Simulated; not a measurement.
C₂H₂N (SMILES [CH2-]C#N), charge -1, singlet, at a GFN2-xTB geometry (a gas-phase anion, which may not be bound at this level), with bond 4-1 at 1.8 times its length.

The program was given this input:
Input:
```yaml
crystal:
  periodic: [false, false, false]
  atoms:
    - {symbol: C, position_ang: [0.00239539, -0.05738577, -1.17430271]}
    - {symbol: C, position_ang: [-0.00030500, -0.00940597, 0.17345626]}
    - {symbol: N, position_ang: [-0.00297384, 0.15282315, 1.34104101]}
    - {symbol: H, position_ang: [1.65945053, -0.55168604, -2.10139230]}
    - {symbol: H, position_ang: [-0.91470705, -0.33701456, -1.69285587]}
basis:
  gaussian:
    orbitals: 6-31G
hamiltonian:
  xc: hf
total_charge: -1
scf: {lower_state_search: off}
magnetization: {spin_polarized: true}
```

What does this run give for the total energy, number of basis functions?


```yaml
total_energy: -131.0906 Eh
number_of_basis_functions: 31
```

A gas-phase anion may not be bound at this level; its values then depend on the basis. The run ended on the closed-shell solution (S² = 0), and no lower state was searched for. With a C–H bond stretched this far, a broken-symmetry solution may lie lower.
